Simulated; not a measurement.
```yaml
crystal:
  periodic: [false, false, false]
  atoms:
    - {symbol: W, position_ang: [1.008621, 1.457864, -0.912079]}
    - {symbol: W, position_ang: [-1.147773, -2.031331, -0.329925]}
    - {symbol: W, position_ang: [0.395255, 0.332806, 1.967849]}
    - {symbol: Si, position_ang: [-2.170772, -0.411831, 1.163100]}
    - {symbol: Si, position_ang: [1.005156, -0.874904, -0.209145]}
    - {symbol: Si, position_ang: [-1.081982, 1.654140, 0.472783]}
    - {symbol: Si, position_ang: [-0.798519, -0.038847, -1.733396]}
    - {symbol: Si, position_ang: [2.542109, 0.677558, 0.945605]}
    - {symbol: Si, position_ang: [0.385044, 1.293345, -3.239632]}
    - {symbol: Si, position_ang: [-0.137137, -2.058801, 1.874840]}
basis:
  gaussian: {orbitals: def2-TZVPD, initial_orbitals: start.molden}
total_charge: -1
magnetization: {spin_polarized: true, initial_magnetization: 3}
hamiltonian: {xc: pbe0, dispersion: d4}
scf: {omitted_lower_state_checks: [starts]}
output: {orbitals: {seedname: orbitals}}
```

The file start.molden holds the orbitals of an earlier run on this structure, at another level or in another basis.

```sh
$ dft run in.yaml --threads 4 --pin off --events-out ev --progress --plain --max-ram 6963MiB
```

Question: Does this run fit into the memory that it is given?

Answer: No. It has 430 basis functions, and the program plans for 8 GiB where 7 GiB are given.

Run time: the PBE0-D4/def2-TZVPD single point behind this (10 atoms in its input) lasted 16 s of wall time on 4 threads of Arm Neoverse V2. The host was shared with other jobs. The program was a development build.
